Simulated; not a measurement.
Consider the substitution at a C–C bond: `BCC(F)S` + H₂S → `FC(S)S` + `BC`.

Isolated molecules relaxed with PBE0-D4/def2-TZVP; ΔE leaves out vibrations. CCSD(T)/CBS adds triple-zeta CCSD(T) − MP2 to the extrapolated MP2 energy (def2 sets, frozen cores). This one scheme is used for every species. Functionals use def2-TZVPP. Each species was taken in one conformer, which may not be the lowest. Close contacts that the SMILES don't draw, and that count in the energies: S···B 2.15 Å in `BCC(F)S`.

(1) Is it downhill or uphill in electronic energy at CCSD(T)/CBS, and by how much? (An estimate is asked.)

(2) What do these levels give: r2SCAN-D4, PBE0-D4, ωB97X-V, PBE0, HF/def2-TZVPP, MP2/def2-TZVPP, CCSD/def2-TZVPP, CCSD(T)/def2-TZVPP, MP2/def2-QZVPP, SCS-MP2/def2-QZVPP, MP2/CBS(def2), CCSD/CBS(def2)? (Best estimate.)

Largest T1 diagnostic among the species: 0.012.

## Answers

(1) The calculation gave: Uphill: ΔE = +37.8 kJ/mol.

(2) The program gave: r2SCAN-D4 44.3, PBE0-D4 48.4, ωB97X-V 36.4, PBE0 45.5, HF/def2-TZVPP -2.8, MP2/def2-TZVPP 46.3, CCSD/def2-TZVPP 36.3, CCSD(T)/def2-TZVPP 42.8, MP2/def2-QZVPP 43.1, SCS-MP2/def2-QZVPP 33.3, MP2/CBS(def2) 41.2, CCSD/CBS(def2) 31.3 kJ/mol.

The D4 term adds +5.3 kJ/mol with B3LYP and +2.8 kJ/mol with PBE0; it sums over pairs of atoms, weighted by their polarisabilities, and B3LYP, whose exchange is more repulsive, gets the larger term. In def2-TZVPP, CCSD(T) changes the Hartree–Fock value by +45.6 kJ/mol (the triples alone add +6.4 kJ/mol) and MP2 changes it by +49.0 kJ/mol.

B3LYP here is the variant with VWN-RPA as its local correlation; programs differ in this.

Wall-clock times of runs on species here (3 to 11 atoms): PBE0-D4/def2-TZVPP single point (4 runs), 0.25 to 3.3 s each on 2 to 4 threads; wB97X-V/def2-TZVPP single point (4 runs), 0.45 to 9 s each on 2 to 4 threads; PBE0-D4/def2-TZVP relaxation (4 runs), 0.6 to 32 s each on 2 to 4 threads; PBE0-D4/def2-TZVP vibrational analysis (3 runs), 2.9 s to 1.7 min each on 2 threads. The processor was Arm Neoverse V1 (where recorded). Some hosts were shared, so the times are rough. The program was a development build.
